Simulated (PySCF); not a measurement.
Theory: core-valence-separated Tamm–Dancoff BHandHLYP/aug-pcX-1 (pcseg-1 on H) in PySCF, non-relativistic, gas phase, PBE0-D3(BJ)/def2-SVP geometry. Absolute energies from this functional tend to lie a few eV below measured edges; no shift was applied.

Main lines of an unknown, eV (oscillator strength): C K: 282.6 (0.057), 282.6 (0.066), 285.5 (0.011), 285.8 (0.009), 286.2 (0.008); O K: 533.7 (0.018), 534.5 (0.005), 534.9 (0.003), 535.0 (0.002), 535.2 (0.004). Listed: the first five lines at most of each edge with a tenth or more of its strongest line's intensity; roots within 0.03 eV on the same or equivalent atoms are summed. Only the lowest roots were sought, and the top ones are left out.

Task: Which candidate gives them?
A. `O=C(C(C)(C)C)F`
B. `C=CCO[C@@H](C)F`

Result: B. 

- `C=CCO[C@@H](C)F`: C K: 282.6 (0.057), 282.6 (0.066), 285.5 (0.011), 285.8 (0.009), 286.2 (0.008); O K: 533.7 (0.018), 534.5 (0.005), 534.9 (0.003), 535.0 (0.002), 535.2 (0.004). First C line listed at 282.6 eV, hole on the terminal =CH2 carbon (1s→π*); first O line listed at 533.7 eV, hole on the ether oxygen.
- `CC(C)(C)C(=O)F`: C K: 285.3 (0.089), 285.6 (0.012), 285.7 (0.021), 285.9 (0.030), 286.3 (0.029); O K: 529.4 (0.049), 536.0 (0.005). First C line listed at 285.3 eV, hole on the acyl halide carbon (1s→π*); first O line listed at 529.4 eV, hole on the carbonyl oxygen (1s→π*).

One conformer each; other structures than these candidates weren't tested.

Conformer computed: `[CH2:1]=[CH:2][CH2:3][O:4][C@@H:5]([CH3:6])[F:7]`: C1–C2–C3–O4 130°, C2–C3–O4–C5 171°, C3–O4–C5–C6 173°.

Run times: of two timed runs behind this (inputs of 16 atoms), the shorter needed 26 s of wall time and the longer 28 s, on one thread of Arm Neoverse V2 (where recorded). Some hosts were shared with other jobs, which can slow a run.
